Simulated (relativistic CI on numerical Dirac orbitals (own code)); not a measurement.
**Db3+ (6d2) in a crystal field**

Calculated by Dirac-Coulomb-Breit CI, KLI orbitals optimised for each configuration, QED by a radiative potential, valence Slater integrals scaled by 0.85, one configuration in a parametric crystal field (own radial code).

Field parameters in Wybourne normalisation: D3d B²₀ = −7Dσ, B⁴₀ = −14Dq − 21Dτ, B⁴₃ = −14√(10/7) Dq; D4h B²₀ = −7Ds, B⁴₀ = 21(Dq − Dt), B⁴₄ = 21√(5/14) Dq; Oh B⁴₀ = 21Dq, B⁴₄ = √(5/14) B⁴₀. The field is a parameter set, without covalency.

S and J are read from ⟨S²⟩ = S(S + 1) and ⟨J²⟩ = J(J + 1) of each level; they are not fictitious spins.

Oh, 10Dq = 44450 cm⁻¹, the lowest 16 levels:

| E (cm⁻¹) | Degeneracy | Irrep | S | J |
| --- | --- | --- | --- | --- |
| 0.0 | 2 | E | 0.95 | 2.58 |
| 271 | 3 | T2 | 0.95 | 2.64 |
| 5421 | 3 | T1 | 1.00 | 3.26 |
| 6180 | 1 | A1 | 0.94 | 3.39 |
| 11865 | 3 | T2 | 0.14 | 3.23 |
| 12180 | 2 | E | 0.14 | 3.16 |
| 24052 | 1 | A1 | 0.19 | 2.83 |
| 44842 | 1 | A2 | 1.00 | 3.00 |
| 45695 | 3 | T2 | 0.99 | 2.96 |
| 47086 | 3 | T1 | 0.98 | 3.31 |
| 47228 | 2 | E | 0.99 | 3.28 |
| 51687 | 1 | A1 | 0.98 | 1.66 |
| 52494 | 3 | T1 | 0.95 | 2.11 |
| 52901 | 3 | T2 | 0.67 | 2.71 |
| 55942 | 2 | E | 0.99 | 2.60 |
| 58391 | 3 | T2 | 0.57 | 2.66 |

D4h, 10Dq = 42350, Ds = 980, Dt = -290 cm⁻¹, the lowest 10 levels:

```csv
E (cm⁻¹),Degeneracy,Irrep,S,J
0.0,1,A1,0.97,2.62
683,2,E,0.97,2.71
2750,1,B1,0.90,2.65
3095,1,B2,0.90,2.65
7241,2,E,0.99,3.20
8486,1,A1,0.94,3.32
8662,1,A2,1.00,3.26
11157,1,B2,0.25,3.23
11537,1,B1,0.26,3.11
15018,2,E,0.13,3.22
```

D3d, 10Dq = 42950, Dσ = -610, Dτ = 290 cm⁻¹, the lowest 10 levels:

| E (cm⁻¹) | Degeneracy | Irrep | S | J |
| --- | --- | --- | --- | --- |
| 0.0 | 2 | E | 0.96 | 2.60 |
| 361 | 2 | E | 0.95 | 2.63 |
| 633 | 1 | A1 | 0.95 | 2.64 |
| 5537 | 1 | A2 | 1.00 | 3.31 |
| 5556 | 2 | E | 1.00 | 3.23 |
| 6293 | 1 | A1 | 0.94 | 3.39 |
| 11912 | 1 | A1 | 0.16 | 3.18 |
| 12014 | 2 | E | 0.14 | 3.24 |
| 12304 | 2 | E | 0.14 | 3.18 |
| 24160 | 1 | A1 | 0.19 | 2.83 |

The free-ion ground term has S = 1. Every field shown keeps that spin.

Levels of this model without a field, named by their leading LS term: 3F_2 0, 3F_3 7605, 3P_0 11539, 3F_4 13303, 1D_2 14318, 3P_1 16044, 1G_4 22640, 3P_2 24454 cm⁻¹.
